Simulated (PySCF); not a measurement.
C2H9AlN (SMILES [CH3][Al+]([CH3])<-[NH3]), charge +1, singlet, at a GFN2-xTB geometry (such geometries of metal compounds can be far from the true shape); B3LYP/6-31G, IEF-PCM(acetonitrile) run with PySCF.

Here is a job for PySCF.
```python
from pyscf import gto, scf, dft, solvent

mol = gto.M(
    atom='''
Al    0.009341    0.346805    0.087516
C     1.481213    0.987825   -1.044745
H     2.447377    0.561796   -0.743883
H     1.591418    2.077571   -1.003231
H     1.328727    0.721910   -2.099664
C    -1.448311    0.439855    1.401399
H    -2.382063    0.019062    1.004023
H    -1.666976    1.469858    1.705801
H    -1.212307   -0.115748    2.318477
N    -0.038135   -1.667588   -0.416382
H    -0.706438   -1.857158   -1.166346
H    -0.316857   -2.262549    0.367333
H     0.865217   -2.016177   -0.745473
''',
    basis='6-31g',
    charge=1,
    spin=0,
    verbose=4,
)

mf = dft.RKS(mol)
mf.xc = 'b3lyp'
mf = mf.PCM()
mf.with_solvent.method = 'IEF-PCM'
mf.with_solvent.eps = 35.688
mf.kernel()
```

Write the output that PySCF gives for this input, abridged.


```
PySCF version 2.14.0

[INPUT] verbose = 4
[INPUT] num. atoms = 13
[INPUT] num. electrons = 40
[INPUT] charge = 1
[INPUT] spin (= nelec alpha-beta = 2S) = 0
[INPUT] symmetry False subgroup None
[INPUT] Mole.unit = angstrom
[INPUT] Symbol           X                Y                Z      unit          X                Y                Z       unit  Magmom
[INPUT]  1 Al     0.009341000000   0.346805000000   0.087516000000 AA    0.017651931730   0.655366468630   0.165381271517 Bohr   0.0
[INPUT]  2 C      1.481213000000   0.987825000000  -1.044745000000 AA    2.799086902145   1.866718708998  -1.974281920009 Bohr   0.0
[INPUT]  3 H      2.447377000000   0.561796000000  -0.743883000000 AA    4.624872253560   1.061640577876  -1.405735138720 Bohr   0.0
[INPUT]  4 H      1.591418000000   2.077571000000  -1.003231000000 AA    3.007344169703   3.926040194339  -1.895831829674 Bohr   0.0
[INPUT]  5 H      1.328727000000   0.721910000000  -2.099664000000 AA    2.510930124315   1.364212186585  -3.967789913609 Bohr   0.0
[INPUT]  6 C     -1.448311000000   0.439855000000   1.401399000000 AA   -2.736911133195   0.831205484521   2.648260301239 Bohr   0.0
[INPUT]  7 H     -2.382063000000   0.019062000000   1.004023000000 AA   -4.501446681460   0.036021959386   1.897328492764 Bohr   0.0
[INPUT]  8 H     -1.666976000000   1.469858000000   1.705801000000 AA   -3.150128096223   2.777629062001   3.223496713009 Bohr   0.0
[INPUT]  9 H     -1.212307000000  -0.115748000000   2.318477000000 AA   -2.290928208893  -0.218732019466   4.381286556103 Bohr   0.0
[INPUT] 10 N     -0.038135000000  -1.667588000000  -0.416382000000 AA   -0.072064705760  -3.151284608611  -0.786847943199 Bohr   0.0
[INPUT] 11 H     -0.706438000000  -1.857158000000  -1.166346000000 AA   -1.334974343985  -3.509519990045  -2.204074506482 Bohr   0.0
[INPUT] 12 H     -0.316857000000  -2.262549000000   0.367333000000 AA   -0.598772950651  -4.275597953409   0.694158766515 Bohr   0.0
[INPUT] 13 H      0.865217000000  -2.016177000000  -0.745473000000 AA    1.635023168318  -3.810022348647  -1.408739803258 Bohr   0.0

nuclear repulsion = 158.710684833607
number of shells = 40
number of NR pGTOs = 148
number of NR cGTOs = 58
basis = 6-31g
ecp = {}

******** <class 'pyscf.solvent._attach_solvent.PCMRKS'> ********
method = PCMRKS
initial guess = minao
damping factor = 0
level_shift factor = 0
DIIS = <class 'pyscf.scf.diis.CDIIS'>
diis_start_cycle = 1
diis_space = 8
diis_damp = 0
SCF conv_tol = 1e-09
SCF conv_tol_grad = None
SCF max_cycles = 50
direct_scf = True
direct_scf_tol = 1e-13
XC library pyscf.dft.libxc version 7.1.2
    S. Lehtola, C. Steigemann, M. J. T. Oliveira, and M. A. L. Marques,  SoftwareX 7, 1–5 (2018)
XC functionals = b3lyp
    P. J. Stephens, F. J. Devlin, C. F. Chabalowski, and M. J. Frisch,  J. Phys. Chem. 98, 11623 (1994)
radial grids:
    Treutler-Ahlrichs [JCP 102, 346 (1995); DOI:10.1063/1.469408] (M4) radial grids

becke partition: Becke, JCP 88, 2547 (1988); DOI:10.1063/1.454033
pruning grids: <function nwchem_prune>
grids dens level: 3
symmetrized grids: False
atomic radii adjust function: <function treutler_atomic_radii_adjust>
small_rho_cutoff = 0
******** <class 'pyscf.solvent.pcm.PCM'> (In testing) ********

WARN: PCM is an experimental feature. It is still in testing.
Features and APIs may be changed in the future.

lebedev_order = 29 (302 grids per sphere)
eps = 35.688
frozen = False
Set gradient conv threshold to 3.16228e-05
Initial guess from minao.
tot grids = 149592
PCM E_diel = -0.000579389429364321
Solvent Energy = -0.000579389429364321
init E= -378.715574672824
  HOMO = -0.332941512206965  LUMO = -0.0534003605856064  gap/eV = 7.60670
PCM E_diel = -0.107227509042528
Solvent Energy = -0.107227509042528
cycle= 1 E= -378.618809646703  delta_E= 0.0968  |g|= 0.531  |ddm|= 2.83
  HOMO = -0.237523948342013  LUMO = -0.0304893689335601  gap/eV = 5.63370
PCM E_diel = -0.102382433413013
Solvent Energy = -0.102382433413013
cycle= 2 E= -378.586041661713  delta_E= 0.0328  |g|= 0.622  |ddm|= 0.977
  HOMO = -0.306885904405869  LUMO = -0.0379194431913357  gap/eV = 7.31895
PCM E_diel = -0.103118120066083
Solvent Energy = -0.103118120066083
cycle= 3 E= -378.693738125993  delta_E= -0.108  |g|= 0.0182  |ddm|= 0.542
  HOMO = -0.302307234231704  LUMO = -0.0342870461998313  gap/eV = 7.29320
PCM E_diel = -0.103479281669431
Solvent Energy = -0.103479281669431
cycle= 4 E= -378.693820794558  delta_E= -8.27e-05  |g|= 0.00552  |ddm|= 0.0257
  HOMO = -0.302262173970314  LUMO = -0.0345461142021306  gap/eV = 7.28493
PCM E_diel = -0.103393542390782
Solvent Energy = -0.103393542390782
cycle= 5 E= -378.693827186758  delta_E= -6.39e-06  |g|= 0.00236  |ddm|= 0.0064
  HOMO = -0.302428754567403  LUMO = -0.0346372984482484  gap/eV = 7.28698
PCM E_diel = -0.103388479898351
Solvent Energy = -0.103388479898351
cycle= 6 E= -378.693828414583  delta_E= -1.23e-06  |g|= 0.000137  |ddm|= 0.00194
  HOMO = -0.302409130906519  LUMO = -0.0346144994499145  gap/eV = 7.28706
PCM E_diel = -0.103392109317891
Solvent Energy = -0.103392109317891
cycle= 7 E= -378.693828421422  delta_E= -6.84e-09  |g|= 9.67e-06  |ddm|= 0.000257
  HOMO = -0.302412285789137  LUMO = -0.0346165135890184  gap/eV = 7.28709
PCM E_diel = -0.103391901971758
Solvent Energy = -0.103391901971758
cycle= 8 E= -378.693828421467  delta_E= -4.5e-11  |g|= 1.09e-06  |ddm|= 2.55e-05
  HOMO = -0.302412144668307  LUMO = -0.0346162825116989  gap/eV = 7.28710
PCM E_diel = -0.103391930264923
Solvent Energy = -0.103391930264923
Extra cycle  E= -378.693828421466  delta_E= 1.36e-12  |g|= 1.34e-06  |ddm|= 2.46e-06
converged SCF energy = -378.693828421466
```
